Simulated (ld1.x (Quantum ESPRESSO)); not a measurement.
# Building the ultrasoft potential for silicon (PBEsol, non-relativistic).

ld1.x (Quantum ESPRESSO) 7.5 input, shortened:

```
&input
   title='Si', zed=14., rel=0, dft='PBESOL', iswitch=3,
   config='[Ne] 3s2 3p2'
 /
 &inputp
   pseudotype=3, tm=.true., lloc=-1, rcloc=1.60,
   nlcc=.false.
 /
4
3S  1  0   2.00   0.00  1.50  1.70  0.0
3S  1  0   0.00   0.05  1.50  1.70  0.0
3P  2  1   2.00   0.00  1.65  1.85  0.0
3P  2  1   0.00   4.70  1.65  1.85  0.0
 &test
   configts(1)='3s2 3p2'
 /
```

All-electron outer shells of the reference configuration (PBEsol, non-relativistic, ld1.x):

| shell | level (eV) | outermost node (bohr) | outermost maximum (bohr) |
| --- | --- | --- | --- |
| 2p | -95.46 | – | 0.39 |
| 3s | -10.72 | 0.72 | 1.80 |
| 3p | -4.07 | 0.72 | 2.17 |

Calculated quality:

```
Largest excitation error                  : +64 meV (all-electron minus pseudo) for 3s1 3p0, out of 7 test configurations
Lowest eigenvalue of the overlap operator : 0.29 (s channel)
```

A Bessel basis up to 400 Ry misses an occupied level by 0.16 Ry, so cutoffs and ghosts were not judged.

Generation and tests took about 2.5 s on one core of a shared server CPU.
